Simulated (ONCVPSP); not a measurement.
Building the ONCV potential for Cr (PBE, scalar-relativistic).

The input file (ONCVPSP 4.0.1):

```
# ATOM AND REFERENCE CONFIGURATION
# atsym  z   nc   nv     iexc    psfile
  Cr 24.00    5    1        4      upf
#
#   n    l    f
    1    0    2.00
    2    0    2.00
    2    1    6.00
    3    0    2.00
    3    1    6.00
    3    2    5.00
#
# PSEUDOPOTENTIAL AND OPTIMIZATION
# lmax
    2
#
#   l,   rc,      ep,       ncon, nbas, qcut
    0    1.50    0.13    5   10    3.60
    1    1.65    0.02    4    7    4.80
    2    1.90    0.00    4    9    8.30
#
# LOCAL POTENTIAL
# lloc, lpopt,  rc(5),   dvloc0
    4    5    1.05    0.00
#
# VANDERBILT-KLEINMAN-BYLANDER PROJECTORs
# l, nproj, debl
    0    2    1.40
    1    1    2.20
    2    2    0.60
#
# MODEL CORE CHARGE
# icmod, fcfact, rcfact
    3    3.75    1.70
#
# LOG DERIVATIVE ANALYSIS
# epsh1, epsh2, depsh
   -2.00    5.00    0.02
#
# OUTPUT GRID
# rlmax, drl
    6.00    0.01
#
# TEST CONFIGURATIONS
# ncnf
    4
# nvcnf
#   n    l    f
    2
    3    2    5.00
    4    0    1.00
#
    1
    3    2    4.00
#
    1
    3    2    3.00
#
    1
    3    2    6.00
#
```

Command:

```bash
oncvpsp.x < Cr.dat > Cr.out
```

The program printed (shortened: citation, most of the input echo, consistency checks and plot data are left out):

```
ONCVPSP  (Optimized Norm-Conservinng Vanderbilt PSeudopotential)
scalar-relativistic version 4.0.1

#   n    l    f        energy (Ha)
    1    0    2.00    -2.1638041E+02
    2    0    2.00    -2.4766300E+01
    2    1    6.00    -2.0855274E+01
    3    0    2.00    -2.9761028E+00
    3    1    6.00    -1.9284217E+00
    3    2    5.00    -3.6288425E-01

Reference configufation results
  iterations    30
  all-electron total energy (Ha)   -1.05027432D+03

Begin loop to  construct optimized pseudo wave functions
and semi-local pseudopoentials for all angular momenta

   Wellstate for l =  0  n =  5
     eigenvalue =   0.1300
     asymptotic potential =   0.6300
     half-point radius =  6.5444

   Wellstate for l =  0  n =  5
     eigenvalue =   1.5300
     asymptotic potential =   2.0300
     half-point radius =  2.8738

Calculating optimized projector #   1

 for l=   0

    Fraction of norm inside rc  0.034422
    Optimizing pswf for qcut=   3.59 a_B^-1,  ecut=   6.46 Ha

optimize: ERROR ps0norm > uunorm, code will stop
```

The run stopped because the continuity conditions at rc already need more norm inside rc than the all-electron wave has, so norm conservation cannot be met.

The run took about 0.37 s on one core of a shared server CPU.
